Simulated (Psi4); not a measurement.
The Psi4 input:
```
memory 2 GB

molecule {
0 1
  C    -0.00000000   -0.00000000   -1.10631145
  S     0.00000000    0.00000000    0.41486679
}

set basis def2-svp

energy('cepa(1)')
print_variables()
```

Question: What is the computed MP2 correlation energy (CEPA(1)/def2-SVP (Psi4))?

Answer: -0.2530 Eh

Question: Estimate the number of basis functions that CEPA(1)/def2-SVP returns for this input.

Answer: 32

Question: What is the computed nuclear repulsion energy (CEPA(1)/def2-SVP)?

Answer: 33.3958 Eh
